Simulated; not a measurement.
Neutral neptunium, configuration [Rn] 5f4 6d1 7s2. Calculated with a radial shooting solver on a logarithmic mesh with Libxc functionals: Dirac Kohn-Sham, PBE, spin-unpolarised, spherical densities, finite nucleus; open shells fill j = l - 1/2 first; Fermi nuclear charge, rms radius 5.7436 fm.

Unscreened Slater integrals over Kohn-Sham orbitals (eV). Large and small components are both included. Empty in this configuration: 5f7/2.

F0(6d3/2,6d3/2): 7.8834
F2(6d3/2,6d3/2): 3.9709
F0(6d3/2,7s1/2): 6.7155
G2(6d3/2,7s1/2): 2.6090
F0(6d3/2,5f5/2): 9.9986
F2(6d3/2,5f5/2): 3.2125
G1(6d3/2,5f5/2): 2.1503
G3(6d3/2,5f5/2): 1.5062
F0(6d3/2,6p3/2): 9.5744
F2(6d3/2,6p3/2): 4.3123
G1(6d3/2,6p3/2): 4.7373
G3(6d3/2,6p3/2): 2.9234
F0(6d3/2,5f7/2): 9.9407
F2(6d3/2,5f7/2): 3.2820
G3(6d3/2,5f7/2): 1.6007
G5(6d3/2,5f7/2): 1.1693
F0(7s1/2,7s1/2): 6.0991
F0(7s1/2,5f5/2): 7.7137
G3(7s1/2,5f5/2): 0.50560
F0(7s1/2,6p3/2): 7.5120
G1(7s1/2,6p3/2): 0.82701
F0(7s1/2,5f7/2): 7.6869
G3(7s1/2,5f7/2): 0.55016
F0(5f5/2,5f5/2): 17.876
F2(5f5/2,5f5/2): 8.6851
F4(5f5/2,5f5/2): 5.6008
F0(5f5/2,6p3/2): 14.657
F2(5f5/2,6p3/2): 6.5409
G2(5f5/2,6p3/2): 4.5154
G4(5f5/2,6p3/2): 3.2848
F0(5f5/2,5f7/2): 17.575
F2(5f5/2,5f7/2): 8.5135
F4(5f5/2,5f7/2): 5.4828
G2(5f5/2,5f7/2): 8.5039
G4(5f5/2,5f7/2): 5.4780
G6(5f5/2,5f7/2): 3.9946
F0(6p3/2,6p3/2): 13.188
F2(6p3/2,6p3/2): 7.1864
F0(6p3/2,5f7/2): 14.496
F2(6p3/2,5f7/2): 6.5501
G2(6p3/2,5f7/2): 4.6427
G4(6p3/2,5f7/2): 3.3569
F0(5f7/2,5f7/2): 17.286
F2(5f7/2,5f7/2): 8.3553
F4(5f7/2,5f7/2): 5.3754
F6(5f7/2,5f7/2): 3.9176

Timing: the run behind this took 0.17 s (wall time) on one thread (processor not recorded).
